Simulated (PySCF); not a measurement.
Ga(F)2(Cl)(OH2) (ClF2GaH2O), SMILES O.[F][Ga]([F])[Cl] (of its parts, which are bonded in the computed structure), neutral, multiplicity 1.

The structure is a stationary point at r2SCAN-D4/def2-SVP. The structure was generated by enumeration; whether it is a known compound was not checked.

All values below come from TDDFT-PBE/def2-SVPD (PySCF).

Vertical excitations. Gas-phase values at a fixed geometry. State labels are in the subgroup Cs.

| state | symmetry | energy (eV) | λ (nm) | f | main pairs |
|---|---|---|---|---|---|
| S1 | A" | 5.72 | 217 | 0.014 | HOMO→LUMO 99 % |
| S2 | A' | 5.81 | 213 | 0.013 | HOMO−1→LUMO 99 % |
| S3 | A" | 6.75 | 184 | 0.013 | HOMO−3→LUMO 96 % |
| S4 | A' | 6.80 | 182 | 0.072 | HOMO−2→LUMO 89 % |
| S5 | A" | 6.88 | 180 | 0.008 | HOMO→LUMO+1 83 %, HOMO−4→LUMO 15 % |
| S6 | A" | 6.89 | 180 | 0.002 | HOMO−4→LUMO 84 %, HOMO→LUMO+1 14 % |
| S7 | A' | 7.01 | 177 | 0.052 | HOMO−5→LUMO 57 %, HOMO−1→LUMO+1 37 % |
| S8 | A' | 7.09 | 175 | 0.060 | HOMO−1→LUMO+1 52 %, HOMO−5→LUMO 40 % |
| S9 | A' | 7.80 | 159 | 0.010 | HOMO−6→LUMO 63 %, HOMO−2→LUMO+1 36 % |
| S10 | A" | 7.90 | 157 | 0.002 | HOMO−3→LUMO+1 97 % |
| T1 | A" | 5.49 | 226 | 0 | HOMO→LUMO 99 % |
| T2 | A' | 5.59 | 222 | 0 | HOMO−1→LUMO 99 % |
| T3 | A' | 6.46 | 192 | 0 | HOMO−2→LUMO 98 % |
| T4 | A" | 6.54 | 190 | 0 | HOMO−3→LUMO 99 % |
Triplets are in the Tamm–Dancoff approximation, which puts them higher than full response would, so one can lie above its singlet here.
